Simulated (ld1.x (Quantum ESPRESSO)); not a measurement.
# Pseudopotential generation for hafnium: PAW, PBE, scalar-relativistic.

```json
{"Element": "hafnium (Hf)", "Generator": "ld1.x (Quantum ESPRESSO) 7.5", "Type": "PAW", "Functional": "PBE", "Relativity": "scalar-relativistic", "Frozen core": "[Kr] 4d10 4f14", "Valence charge": "12", "Reference configuration": "5s2 5p6 5d2.5 6s1.5 6p0", "Partial waves": "5s (bound): rcut 1.60, rcutus 1.85 bohr; 6s (bound): rcut 1.60, rcutus 1.85 bohr; 5p (bound): rcut 2.05, rcutus 2.45 bohr; 6p (bound, empty): rcut 2.05, rcutus 2.45 bohr; 5d (bound): rcut 2.60, rcutus 3.35 bohr; 5d channel at 0.45 Ry: rcut 2.60, rcutus 3.35 bohr; 5f channel at -0.05 Ry: rcut 2.15, rcutus 2.75 bohr", "Local potential": "all-electron potential smoothed inside 2.00 bohr (lloc = -1)", "Core correction": "a·sin(br)/r model core, default radius (ld1.x builds one for every PAW set, though the input has nlcc=.false.)", "Augmentation charge": "BESSEL, radius 1.35 bohr"}
```

All-electron outer shells of the reference configuration (PBE, scalar-relativistic, ld1.x):

```csv
shell,level (eV),outermost node (bohr),outermost maximum (bohr)
4d,-205.93,0.23,0.47
5s,-66.26,0.55,1.01
5p,-34.88,0.60,1.16
4f,-16.09,–,0.45
6s,-4.90,1.37,2.93
5d,-2.30,0.67,1.71
6p,-1.32,1.67,4.15
```

(1) Is the overlap operator S = 1 + Σ q|β⟩⟨β| positive definite (Bessel basis up to 400 Ry)?

## Answers

(1) No: its lowest eigenvalue is -1.624, in the p channel, so the generalised eigenproblem breaks down once the basis is large enough.

Test run stopped at test 1 of 7 (negative rho).

The ghost test of this file was not conclusive. Its overlap operator is not positive definite in a basis up to 400 Ry (lowest eigenvalue p -1.62, d -1.23), so the file is unfit for use: the generalised eigenproblem breaks down once the basis is large enough, and its test numbers describe a broken file.

Time and hardware: the run behind this took 2.3 s (wall time) on one thread (processor not recorded).
